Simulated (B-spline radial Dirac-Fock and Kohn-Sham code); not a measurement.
Compton profile of Ac⁶⁵⁺

System: Ac⁶⁵⁺, configuration [Ar] 3d6.

The computed values come from a radial finite-basis atomic code: the impulse approximation on Dirac-Fock orbitals of the configuration average with a finite nucleus. pz is in atomic units of momentum; subshell profiles are per electron, for a selection of subshells; open shells are spread over both j values by their weights.

| pz | J total | J 2p3/2 | J 3s1/2 | J 3d5/2 |
| --- | --- | --- | --- | --- |
| 0 | 0.6377 | 0.0157 | 0.0578 | 0.0245 |
| 0.95 | 0.6358 | 0.0157 | 0.0569 | 0.0245 |
| 1.4 | 0.6335 | 0.0157 | 0.0559 | 0.0245 |
| 2 | 0.6293 | 0.0157 | 0.0541 | 0.0245 |
| 2.9 | 0.6200 | 0.0157 | 0.0503 | 0.0245 |
| 4.3 | 0.5989 | 0.0157 | 0.0426 | 0.0245 |
| 6.2 | 0.5582 | 0.0156 | 0.0309 | 0.0244 |
| 9.1 | 0.4761 | 0.0154 | 0.0158 | 0.0235 |
| 13 | 0.3559 | 0.0147 | 0.00641 | 0.0203 |
| 19 | 0.2149 | 0.0126 | 0.00489 | 0.0123 |
| 28 | 0.1086 | 0.00827 | 0.00287 | 0.00386 |
| 41 | 0.04670 | 0.00352 | 0.000449 | 0.000594 |
| 59 | 0.01813 | 0.000934 | 0.000158 | 5.52e-05 |
| 86 | 0.006376 | 0.000148 | 0.000118 | 3.09e-06 |
| 130 | 0.001815 | 1.35e-05 | 3.99e-05 | < 1e-6 |

J(0) = 0.6377. The 3p3/2 subshell gives the largest part, 23 %.

Mean momentum ⟨p⟩ by subshell (a.u.): 1s1/2 105, 2s1/2 37.4, 2p1/2 48.6, 2p3/2 40.0, 3s1/2 19.6, 3p1/2 23.2, 3p3/2 20.7, 3d3/2 24.7, 3d5/2 23.9.
